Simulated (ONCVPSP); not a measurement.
**How hard is this protactinium (Pa) ONCV potential?**

```json
{"Element": "Pa", "Generator": "ONCVPSP 4.0.1", "Type": "optimised norm-conserving Vanderbilt (ONCV)", "Functional": "PBE", "Relativity": "scalar-relativistic", "Frozen core": "[Xe] 4f14 5d10", "Valence charge": "13", "Reference configuration": "5f2 6s2 6p6 6d1 7s2", "Partial waves": "6s+7s: rc 2.45 bohr, ncon 4, nbas 8, qcut 4.4 1/bohr, 3 projectors, debl 1.1 Ha; 6p: rc 2.05 bohr, ncon 4, nbas 7, qcut 3.8 1/bohr, 2 projectors, debl 2.5 Ha; 6d: rc 4.00 bohr, ncon 4, nbas 9, qcut 4.7 1/bohr, 2 projectors, debl 0.7 Ha; 5f: rc 1.65 bohr, ncon 3, nbas 7, qcut 8.6 1/bohr, 2 projectors, debl 4 Ha", "Local potential": "polynomial inside 1.60 bohr (lpopt 5, dvloc0 0 Ha)", "Core correction": "none"}
```

Task: For each optimised wave give the share of its norm inside rc, the residual kinetic energy above qcut (Ha) and the cutoffs (Ha) for errors of 10, 1, 0.1 and 0.01 mHa per electron.

Result:

```json
{"wave": "6s", "norm inside rc": "0.961", "residual KE": "4.4e-05", "10 mHa": "5.2", "1 mHa": "7.4", "0.1 mHa": "9.2", "0.01 mHa": "25.2"}
{"wave": "7s", "norm inside rc": "0.082", "residual KE": "5.7e-05", "10 mHa": "3.4", "1 mHa": "7.2", "0.1 mHa": "9.3", "0.01 mHa": "21.3"}
{"wave": "s projector 3", "norm inside rc": "0.184", "residual KE": "4.8e-04", "10 mHa": "6.5", "1 mHa": "8.9", "0.1 mHa": "14.1", "0.01 mHa": "25.9"}
{"wave": "6p", "norm inside rc": "0.661", "residual KE": "7.7e-03", "10 mHa": "6.4", "1 mHa": "28.1", "0.1 mHa": "35.1", "0.01 mHa": "47.0"}
{"wave": "p projector 2", "norm inside rc": "0.097", "residual KE": "1.5e-02", "10 mHa": "7.9", "1 mHa": "19.4", "0.1 mHa": "37.2", "0.01 mHa": "43.5"}
{"wave": "6d", "norm inside rc": "0.737", "residual KE": "2.8e-10", "10 mHa": "3.3", "1 mHa": "4.8", "0.1 mHa": "6.1", "0.01 mHa": "7.2"}
{"wave": "d projector 2", "norm inside rc": "0.230", "residual KE": "2.1e-10", "10 mHa": "3.5", "1 mHa": "5.0", "0.1 mHa": "6.2", "0.01 mHa": "7.3"}
{"wave": "5f", "norm inside rc": "0.627", "residual KE": "7.1e-05", "10 mHa": "27.3", "1 mHa": "32.2", "0.1 mHa": "36.3", "0.01 mHa": "90.1"}
{"wave": "f projector 2", "norm inside rc": "0.153", "residual KE": "1.1e-03", "10 mHa": "31.6", "1 mHa": "37.8", "0.1 mHa": "94.7", "0.01 mHa": "141.6"}
```

The occupied waves need 32 Ha and 36 Ha for 1 and 0.1 mHa. Note: no bound ghost flagged; GHOST(+) flagged for s at 74.3 eV, p at 123.0 eV. 1 of 4 tests not solved or not reliable.

The ONCVPSP run behind this took 8.5 s of wall time on one thread (processor not recorded).
